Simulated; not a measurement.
Reaction: H2SiO (oxosilane, SMILES O=[SiH2]) + H+ → H3SiO+ (SMILES [SiH2]=[OH+])
Each species at its own B3LYP-D3(BJ)/def2-TZVP minimum.

Wanted: proton affinity (enthalpy at 298 K, B3LYP-D3(BJ) rigid-rotor harmonic-oscillator terms), positive where energy is released, in kJ/mol. Radicals and triplets start from unrestricted determinants; spin-orbit coupling is neglected. CBS(X,Y): correlation extrapolated as X^-3, Hartree-Fock from the larger set (Q,5: extrapolated as (X+1)exp(-9√X)). A bracket is a step between two methods taken in the basis named. The functionals are non-relativistic, so their misses hold any scalar relativity. Double hybrids freeze cores in their MP2 part. 'core' is core correlation in cc-pwCVTZ (1s frozen past Ne), 'X2C' scalar relativity in cc-pVTZ-DK, both at CCSD(T). The T1 diagnostic of H2OSi (O=[SiH2], singlet) reaches 0.025 in the sets run.

CCSD(T)/CBS(cc-pV(Q+d)Z,cc-pV(5+d)Z) + [CCSDT(Q) - CCSD(T)]/cc-pV(T+d)Z + [CCSDTQ - CCSDT(Q)]/cc-pV(D+d)Z + core + X2C gives 837.6 kJ/mol.

Task: How far off this value is PBE/def2-TZVPD, in which direction, and which of these levels come nearer: B2PLYP/def2-TZVPD, CCSD(T)/CBS(cc-pV(Q+d)Z,cc-pV(5+d)Z) + core + X2C?

Result: PBE gives 824.9 kJ/mol, 12.7 kJ/mol below it. Differences of the others: B2PLYP/def2-TZVPD -4.8; CCSD(T)/CBS(cc-pV(Q+d)Z,cc-pV(5+d)Z) + core + X2C 1.3 kJ/mol. Nearer than PBE: B2PLYP/def2-TZVPD, CCSD(T)/CBS(cc-pV(Q+d)Z,cc-pV(5+d)Z) + core + X2C.
